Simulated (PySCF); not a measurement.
AtO, PBE0: how much the basis matters

PySCF, UKS reference; doublet, unpaired electrons π ↑; De to At + O without counterpoise correction.

```json
{"basis": "cc-pVDZ-PP/cc-pVDZ", "relativity": "scalar-relativistic core potentials", "functions": "37", "Re (Å)": "2.044", "ωe (cm⁻¹)": "584", "De (eV)": "1.85", "μ (D)": "-2.67"}
{"basis": "def2-SVP", "relativity": "scalar-relativistic core potentials", "functions": "40", "Re (Å)": "2.037", "ωe (cm⁻¹)": "590", "De (eV)": "1.89", "μ (D)": "-2.76"}
{"basis": "aug-cc-pVDZ-PP/aug-cc-pVDZ", "relativity": "scalar-relativistic core potentials", "functions": "55", "Re (Å)": "2.014", "ωe (cm⁻¹)": "619", "De (eV)": "2.11", "μ (D)": "-2.69"}
{"basis": "def2-SVPD", "relativity": "scalar-relativistic core potentials", "functions": "58", "Re (Å)": "2.024", "ωe (cm⁻¹)": "610", "De (eV)": "2.05", "μ (D)": "-2.83"}
{"basis": "cc-pVTZ-PP/cc-pVTZ", "relativity": "scalar-relativistic core potentials", "functions": "69", "Re (Å)": "1.984", "ωe (cm⁻¹)": "629", "De (eV)": "2.18", "μ (D)": "-2.64"}
{"basis": "def2-TZVPP", "relativity": "scalar-relativistic core potentials", "functions": "81", "Re (Å)": "1.971", "ωe (cm⁻¹)": "632", "De (eV)": "2.24", "μ (D)": "-2.81"}
```

How does each smaller set differ from the one with most functions, def2-TZVPP?

cc-pVDZ-PP/cc-pVDZ: +7.3 pm, -7.6 % in ωe, -0.39 eV in De; def2-SVP: +6.6 pm, -6.6 % in ωe, -0.35 eV in De; aug-cc-pVDZ-PP/aug-cc-pVDZ: +4.3 pm, -2.1 % in ωe, -0.13 eV in De; def2-SVPD: +5.3 pm, -3.5 % in ωe, -0.19 eV in De; cc-pVTZ-PP/cc-pVTZ: +1.3 pm, -0.5 % in ωe, -0.06 eV in De. All at PBE0; the set with most functions is neither the basis-set limit nor always the best.

A positive dipole means At(−)O(+). These are scalar-relativistic numbers at best; spin–orbit coupling would shift them, the dissociation energy most. The state was picked by a PBE0 search and need not be the measured ground state.
